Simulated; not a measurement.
All-electron atom: Es III in [Rn] 5f9 7p2 (not the ground configuration). All-electron calculation, non-relativistic Kohn-Sham, PBE, spin-polarised, spherical densities, point nucleus; open shells are filled with parallel spins first (spin-orbit coupling, left out, can overturn this in heavy ions); relativity is left out, which matters for an element this heavy. Program: a radial shooting solver on a logarithmic mesh with Libxc functionals.

Unscreened Slater integrals over Kohn-Sham orbitals (eV). They are taken over the spin-up orbitals.

\begin{tabular}{lr}
integral & value \\ \hline
F0(7p,7p) & 6.3005 \\
F2(7p,7p) & 3.5617 \\
F0(7p,5f) & 8.0919 \\
F2(7p,5f) & 1.2940 \\
G2(7p,5f) & 0.32101 \\
G4(7p,5f) & 0.29192 \\
F0(7p,6p) & 7.7605 \\
F2(7p,6p) & 2.1193 \\
G0(7p,6p) & 0.36737 \\
G2(7p,6p) & 0.52200 \\
F0(7p,6s) & 7.8417 \\
G1(7p,6s) & 0.57463 \\
F0(5f,5f) & 25.074 \\
F2(5f,5f) & 12.683 \\
F4(5f,5f) & 8.3700 \\
F6(5f,5f) & 6.1801 \\
F0(5f,6p) & 17.741 \\
F2(5f,6p) & 7.0953 \\
G2(5f,6p) & 3.5872 \\
G4(5f,6p) & 2.8183 \\
F0(5f,6s) & 19.108 \\
G3(5f,6s) & 3.9881 \\
F0(6p,6p) & 15.131 \\
F2(6p,6p) & 8.3370 \\
F0(6p,6s) & 15.836 \\
G1(6p,6s) & 10.975 \\
F0(6s,6s) & 16.684 \\
\end{tabular}

Derived for the open shells (J is the average intra-shell exchange parameter used in DFT+U). 5f: F4/F2 = 0.660, F6/F2 = 0.487, J = (286 F2 + 195 F4 + 250 F6)/6435 = 1.057 eV. 7p: J = F2/5 = 0.7123 eV.

Timing: the calculation behind this took 0.29 s on one thread (processor not recorded).
